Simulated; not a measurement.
Reactions of C2H7FGaN (`[CH3][Ga]([NH2])[CH2]F`).

Computed with an electronic-structure code on PBE0-D4/def2-TZVP structures; ΔE is electronic, products minus reactants. CBS: MP2 limit from def2 TZ/QZ plus the TZ coupled-cluster correction, frozen cores. This one scheme is used for every species, atoms too. No spin–orbit coupling; open shells (•) take unrestricted orbitals. Spin–orbit coupling would lower the free atoms: a little for C, F; clearly for Ga. Elements past krypton have def2 core potentials. Bonds to Ga, Se, Sn, Ti are less sure, by a few kJ/mol each and by 10 to 20 or more in all where they break to atoms, as the def2 sets lack core-valence functions. Scalar relativity is left out up to krypton. One conformer a species, not always the lowest.

Q: Order these by ΔE at CCSD(T)/CBS, lowest first. (Estimate.)
A. `[CH3][Ga]([NH2])[CH2]F` → 2 C• + F• + Ga• + 7 H• + N•
B. `[CH3][Ga]([NH2])[CH2]F` + H₂ → `[CH3][Ga]([CH3])[NH2]` + H–F
C. `[CH3][Ga]([NH2])[CH2]F` + `[F][SnH]([F])[F]` → `[CH3][GaH][CH2]F` + `[NH2][Sn]([F])([F])[F]`
D. `[CH3][Ga]([NH2])[CH2]F` + H₂ → `[CH3][GaH][NH2]` + `CF`
E. `[CH3][Ga]([NH2])[CH2]F` + `[OH][Ti]([OH])([F])[F]` → `C[O][Ti]([OH])([F])[F]` + `[NH2][GaH][CH2]F`
F. `[CH3][Ga]([NH2])[CH2]F` + NH₃ → `[CH3][Ga]([NH2])[NH2]` + `CF`
G. `[CH3][Ga]([NH2])[CH2]F` → `[CH2]` (triplet) + `[NH2][GaH][CH2]F`
H. `[CH3][Ga]([NH2])[CH2]F` + `B[SeH]` → `B[Se]CF` + `[CH3][GaH][NH2]`

A: B (-1.44 eV), F (-0.68 eV), D (-0.47 eV), H (+0.16 eV), C (+0.55 eV), E (+0.80 eV), G (+4.92 eV), A (+43.53 eV).

Largest T1 diagnostic: 0.023, for `[OH][Ti]([OH])([F])[F]`.

Wall-clock times of runs on species here (2 to 12 atoms): PBE0-D4/def2-TZVP relaxation (17 runs), 0.15 to 87 s each on 2 to 4 threads, plus one NVIDIA H100 GPU for 2 of the runs; PBE0-D4/def2-TZVP vibrational analysis (13 runs), 0.15 s to 3 min each on 2 to 4 threads, plus one NVIDIA H100 GPU for one of the runs. They ran on various AMD EPYC, Arm Neoverse and Intel Xeon processors (where recorded). Some hosts and some GPUs were shared, and the program was a development build.
